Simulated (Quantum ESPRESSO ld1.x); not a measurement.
Results of a calculation; reference values are marked as such.
Neutral protactinium, configuration [Rn] 5f2 6d1 7s2 (the NIST ground configuration). Level of theory: non-relativistic Kohn-Sham, PW91, spin-unpolarised, spherical densities, point nucleus; relativity is left out, which matters for an element this heavy (ld1.x of Quantum ESPRESSO 7.5).

Radial electron density D(r) = 4 pi r^2 rho(r):

```
   r/bohr * D(r) (the largest magnitude, 169, reaches the edge; | marks zero)
0.0008984 | *
 0.001054 | *
 0.001237 |  *
 0.001464 |   *
 0.001718 |    *
 0.002016 |     *
 0.002384 |       *
 0.002798 |         *
 0.003283 |            *
 0.003853 |               *
 0.004558 |                   *
 0.005349 |                       *
 0.006277 |                           *
 0.007425 |                               *
 0.008714 |                                  *
  0.01023 |                                    *
    0.012 |                                     *
   0.0142 |                                     *
  0.01666 |                                    *
  0.01955 |                                   *
  0.02312 |                                   *
  0.02714 |                                     *
  0.03185 |                                          *
  0.03737 |                                               *
  0.04421 |                                                    *
  0.05188 |                                                      *
  0.06088 |                                                    *
  0.07202 |                                                *
  0.08451 |                                              *
  0.09918 |                                                *
   0.1164 |                                                   *
   0.1377 |                                                    *
   0.1616 |                                              *
   0.1896 |                                     *
   0.2243 |                                 *
   0.2632 |                                    *
   0.3089 |                                      *
   0.3625 |                                  *
   0.4288 |                        *
   0.5032 |               *
   0.5905 |           *
   0.6985 |           *
   0.8197 |          *
   0.9619 |       *
    1.129 |    *
    1.335 |   *
    1.567 |  *
    1.839 | *
    2.175 | *
    2.553 |*
    2.996 |*
    3.515 *
    4.158 *
     4.88 *
    5.727 *
    6.774 *
     7.95 *
    9.329 *
    10.95 *
    12.95 *
```

D(r) has 4 maxima, at r = 0.0125, 0.0511, 0.128, 0.309 bohr, and minima at 0.0212, 0.0852, 0.224 bohr, inside which lie 1.91, 11.45, 30.73 electrons.

Time and hardware: the calculation behind this needed 1.4 s of wall time on one thread (processor not recorded).
